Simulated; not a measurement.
C3H8AlN, SMILES `C=[N][AlH][CH2]C`. Total charge 0; spin multiplicity 1.

| atom | x (Å) | y (Å) | z (Å) |
| --- | --- | --- | --- |
| C1 | -0.627 | -2.494 | -2.006 |
| N2 | -0.706 | -1.454 | -1.332 |
| Al3 | -0.805 | 0.016 | -0.382 |
| C4 | 0.772 | 0.588 | 0.629 |
| C5 | 0.551 | 1.763 | 1.582 |
| H6 | -0.289 | -2.498 | -3.055 |
| H7 | -0.890 | -3.485 | -1.601 |
| H8 | -2.192 | 0.782 | -0.424 |
| H9 | 1.560 | 0.833 | -0.094 |
| H10 | 1.158 | -0.280 | 1.177 |
| H11 | -0.194 | 1.530 | 2.347 |
| H12 | 1.470 | 2.048 | 2.104 |
| H13 | 0.192 | 2.651 | 1.054 |

(1) List the harmonic frequencies (cm⁻¹, unscaled) at PBE0-D4/def2-TZVP. (Best estimate.)

## Answers

(1) The program gave: 13i, 88, 131, 180, 202, 306, 313, 458, 594, 618, 637, 717, 927, 964, 1036, 1117, 1199, 1221, 1252, 1408, 1439, 1490, 1501, 1526, 1862, 1924, 2957, 3004, 3027, 3035, 3063, 3096, 3107.

Wall times of runs on this molecule (13 atoms): PBE0-D4/def2-TZVP relaxation, 26 s; PBE0-D4/def2-TZVP vibrational analysis, 3.2 min. They ran on 4 threads of Arm Neoverse V1. The hosts were shared with other jobs. The program was a development build.
